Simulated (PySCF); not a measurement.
Compound: cyclopropylboronic acid, C3H7BO2.
SMILES: `OB(O)C1CC1`

Torsions of this conformer, `[OH:1][B:2]([OH:3])[CH:4]1[CH2:5][CH2:6]1`: O1–B2–C4–C5 34°, H–O1–B2–O3 0°, H–O3–B2–O1 180°.

The closed-shell ground state was solved at several levels (PySCF, density fitting, gas phase, non-relativistic). Geometry: PBE0-D3(BJ)/def2-SVP, one conformer, isolated molecule.

```
              level  basis functions  HOMO (eV)  LUMO (eV)  gap (eV)  dipole (D)
CAM-B3LYP/def2-SVPD              182      -9.70       0.65     10.35        1.36
        B3LYP/pcJ-1              232      -7.95       0.82      8.77        1.42
      PBE0/pcSseg-1              137      -8.22       1.20      9.42        1.39
```

What might wB97X-D/pcSseg-2 (314 basis functions) give for the same quantities?

HOMO -10.10 eV, LUMO 2.15 eV, gap 12.25 eV, dipole 1.35 D.

Over all these levels, which gives the widest orbital gap and which the narrowest?

wB97X-D/pcSseg-2 (range-separated hybrid) has the widest, 12.25 eV, and B3LYP/pcJ-1 (global hybrid, 20 % exact exchange) the narrowest, 8.77 eV. Functional and basis both differ between the two, so the spread mixes both effects.

How far do the dipole and the HOMO energy spread over the levels?

The dipole runs from 1.35 to 1.42 D (mean 1.38 D) and the HOMO from -10.10 to -7.95 eV.

Wall time of the runs with 13 atoms in the input: PBE0/pcSseg-1 NMR shielding, 11 s; B3LYP/pcJ-1 indirect spin-spin coupling, 27 s; wB97X-D/pcSseg-2 NMR shielding, 57 s; TDDFT CAM-B3LYP/def2-SVPD, 2.7 min. They ran on one thread of Intel Xeon Platinum 8488C. The times give a sense of scale, and aren't a controlled comparison. The hosts were shared with other jobs, which can slow a run.
